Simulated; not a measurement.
C4+, 2 electrons, occupied as 1s1.5 2p0.5 (fractional occupations, a model configuration). Calculated with a radial shooting solver on a logarithmic mesh with Libxc functionals: Dirac Kohn-Sham, PW91, spin-unpolarised, spherical densities, finite nucleus; open shells are shared between the two j in proportion to 2j + 1; Fermi nuclear charge, rms radius 2.4702 fm.

Normalised radial functions P(r) = r R(r) (large component), r in bohr:

r,2p1/2,2p3/2
0.01363,0.0023,0.0022
0.01665,0.0033,0.0033
0.02018,0.0048,0.0048
0.02445,0.0070,0.0069
0.02986,0.0102,0.0101
0.03618,0.0147,0.0146
0.0442,0.0214,0.0212
0.05355,0.0305,0.0303
0.06541,0.0439,0.0437
0.07925,0.0618,0.0615
0.0968,0.0876,0.0873
0.1173,0.1212,0.1208
0.1421,0.1657,0.1652
0.1736,0.2262,0.2257
0.2103,0.2999,0.2993
0.2569,0.3940,0.3934
0.3113,0.5000,0.4994
0.3802,0.6222,0.6216
0.4606,0.7421,0.7415
0.5626,0.8547,0.8543
0.6817,0.9324,0.9320
0.826,0.9603,0.9601
1.009,0.9194,0.9194
1.222,0.8076,0.8078
1.493,0.6317,0.6320
1.809,0.4405,0.4409
2.21,0.2585,0.2588
2.677,0.1264,0.1265
3.27,0.0464,0.0465
3.963,0.0134,0.0134

2p1/2: eigenvalue -70.218 eV, 0 radial nodes, <r> = 1.04 bohr, 90 % of the charge inside 1.68 bohr. 2p3/2: eigenvalue -70.188 eV, 0 radial nodes, <r> = 1.04 bohr, 90 % of the charge inside 1.68 bohr.

Time and hardware: the run behind this took 0.06 s on one thread (processor not recorded).
